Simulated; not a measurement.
Trial structure: C2H7Si2 (charge -1), drawn as C/[SiH]=[C-]\[SiH3].

```xyz
11

C      0.8838     1.2036    -0.5043
Si    -0.7453     0.9390    -0.7809
C     -1.6028    -0.5671    -0.0828
Si     1.8768     0.0161     0.4969
H     -1.5125     1.9029    -1.5831
H     -1.5255    -0.5566     1.0239
H     -1.1198    -1.4840    -0.4785
H     -2.6716    -0.5543    -0.3793
H      3.2667     0.4883     0.5807
H      1.8438    -1.3083    -0.1413
H      1.3064    -0.0797     1.8488
```
Charge -1, spin multiplicity 1.

Problem. Where does a relaxation with PBE-D3(BJ)/def2-TZVPD, restricted take it?

Solution. After 12 energy evaluations the energy has fallen by 10.9 kcal/mol and the intended bonds are there. The end point (Cs): saddle of order 2, 113i, 76i cm⁻¹. The lowest imaginary mode moves mainly H9, H11, H10, H8, H6. The symmetry of the start probably held the run here.
Followed downhill from there, the structure relaxes by a further 1.84 kcal/mol and now the bonds are those of the previous point (now against before: another conformation, H–Si–C–Si torsions 0/122/180° against 62/180°). The end point (Cs): minimum.

Final geometry:
```xyz
11

C      0.8525     1.3804    -0.0833
Si    -0.7664     0.9860    -0.4336
C     -1.7782    -0.6436    -0.3391
Si     1.9936     0.1169     0.5125
H     -1.7557     2.0209    -0.9396
H     -2.6349    -0.5407     0.3486
H     -1.1370    -1.4618     0.0201
H     -2.1804    -0.9204    -1.3285
H      3.2209    -0.0543    -0.3733
H      1.5787    -1.3491     0.7322
H      2.6126     0.4526     1.8631
```

Another start of this set ends 35.2 kcal/mol lower at this level (bonds 4 C–H, 4 C–Si, 3 H–Si; Cs). Bonds are judged by distance (1.2 times the sum of covalent radii, 1.32 for bridging hydrogen, 1.5 where pieces are held stiffly; atoms across a flat four-ring of two O, N, S or halogen bridges, and doubly bridged s-block atoms, are not joined).
